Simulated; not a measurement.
Ionisation ladder of fermium, from Fm22+ to Fm43+. Each ion is in the ground configuration listed by NIST, and IE = E(next ion) - E(this ion). Calculated with a radial shooting solver on a logarithmic mesh with Libxc functionals: scalar-relativistic Kohn-Sham, PBEsol, spin-polarised, spherical densities, finite nucleus; open shells are filled with parallel spins first (spin-orbit coupling, left out, can overturn this in heavy ions); Fermi nuclear charge, rms radius 5.89 fm (estimated from 0.836 A^(1/3) + 0.57 fm).

| species | configuration | IE, Delta-SCF (eV) | -e(HOMO) (eV) | HOMO | <r> HOMO (bohr) | IE, NIST (eV) | kind | error (eV) |
|---|---|---|---|---|---|---|---|---|
| Fm22+ | [Xe] 4f14 5d10 | 624.30 | 608.75 | 5d | 0.683 | 616 | theory | +8.3 |
| Fm23+ | [Xe] 4f14 5d9 | 656.52 | 640.85 | 5d down | 0.677 | 647 | theory | +9.5 |
| Fm24+ | [Xe] 4f14 5d8 | 689.01 | 673.23 | 5d down | 0.672 | 680 | theory | +9.0 |
| Fm25+ | [Xe] 4f14 5d7 | 721.73 | 705.87 | 5d down | 0.666 | 716 | theory | +5.7 |
| Fm26+ | [Xe] 4f14 5d6 | 754.62 | 738.71 | 5d down | 0.661 | 749 | theory | +5.6 |
| Fm27+ | [Xe] 4f14 5d5 | 796.84 | 780.35 | 5d up | 0.655 | 782 | theory | +14.8 |
| Fm28+ | [Xe] 4f14 5d4 | 831.15 | 814.54 | 5d up | 0.650 | 837 | theory | -5.9 |
| Fm29+ | [Xe] 4f14 5d3 | 865.70 | 849.00 | 5d up | 0.645 | 871 | theory | -5.3 |
| Fm30+ | [Xe] 4f14 5d2 | 900.46 | 883.69 | 5d up | 0.640 | 909 | theory | -8.5 |
| Fm31+ | [Xe] 4f14 5d1 | 935.35 | 918.54 | 5d up | 0.635 | 944 | theory | -8.7 |
| Fm32+ | [Xe] 4f14 | 1140.4 | 1122.6 | 5p | 0.586 | 1110 | theory | +30.4 |
| Fm33+ | [Kr] 4d10 4f14 5s2 5p5 | 1177.9 | 1160.2 | 5p down | 0.583 | 1150 | theory | +27.9 |
| Fm34+ | [Kr] 4d10 4f14 5s2 5p4 | 1215.3 | 1197.7 | 5p down | 0.579 | 1190 | theory | +25.3 |
| Fm35+ | [Kr] 4d10 4f14 5s2 5p3 | 1262.3 | 1244.0 | 5p up | 0.576 | 1230 | theory | +32.3 |
| Fm36+ | [Kr] 4d10 4f14 5s2 5p2 | 1300.8 | 1282.7 | 5p up | 0.573 | 1370 | theory | -69.2 |
| Fm37+ | [Kr] 4d10 4f14 5s2 5p1 | 1339.0 | 1321.1 | 5p up | 0.569 | 1420 | theory | -81.0 |
| Fm38+ | [Kr] 4d10 4f14 5s2 | 1564.0 | 1544.3 | 5s | 0.520 | 1550 | theory | +14.0 |
| Fm39+ | [Kr] 4d10 4f14 5s1 | 1609.7 | 1589.9 | 5s up | 0.518 | 1600 | theory | +9.7 |
| Fm40+ | [Kr] 4d10 4f14 | 1917.5 | 1881.4 | 4f | 0.291 | 1770 | theory | +147.5 |
| Fm41+ | [Kr] 4d10 4f13 | 1991.8 | 1955.3 | 4f down | 0.288 | 1850 | theory | +141.8 |
| Fm42+ | [Kr] 4d10 4f12 | 2067.0 | 2030.1 | 4f down | 0.286 | 1940 | theory | +127.0 |
| Fm43+ | [Kr] 4d10 4f11 | 2143.2 | 2105.9 | 4f down | 0.283 | 2030 | theory | +113.2 |

Reference values: NIST Atomic Spectra Database (exp. = measured, semi-emp. = semi-empirical, theory = theoretical value adopted there). The ionisation energy per charge of the ion left behind rises most, in proportion, at Fm32+ ([Xe] 4f14), from 29.230 to 34.557 eV. Open shells are spherical and high-spin; term and fine-structure splittings are not resolved. Spin-orbit splitting is averaged out at the scalar-relativistic level.

Timing: 23 timed runs behind this took 0.21 to 0.3 s of wall time each (median 0.26 s), on one thread (processor not recorded).
